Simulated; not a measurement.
Species: the radon ion Rn5+. Configuration: [Hg] 6p1. All-electron calculation, scalar-relativistic Kohn-Sham, PBE, spin-polarised, spherical densities, finite nucleus; open shells are filled with parallel spins first (spin-orbit coupling, left out, can overturn this in heavy ions); Fermi nuclear charge, rms radius 5.6915 fm. Program: a radial shooting solver on a logarithmic mesh with Libxc functionals.

Normalised radial functions P(r) = r R(r), r in bohr:

r	5p down
0.002196	0.0135
0.003409	0.0271
0.005336	0.0543
0.008285	0.1035
0.01286	0.1839
0.02013	0.2904
0.03126	0.3573
0.04854	0.2423
0.07598	-0.1639
0.118	-0.4979
0.1832	-0.0447
0.2867	0.7103
0.4452	0.0351
0.6912	-1.1848
1.082	-0.9590
1.68	-0.2341
2.608	-0.0149
4.082	-0.0001
6.339	0.0000

5p down: eigenvalue -184.15 eV, 3 radial nodes at r = 0.0652, 0.187, 0.450 bohr, <r> = 0.868 bohr, 90 % of the charge inside 1.24 bohr.

The run behind this took 0.31 s (wall time) on one thread (processor not recorded).
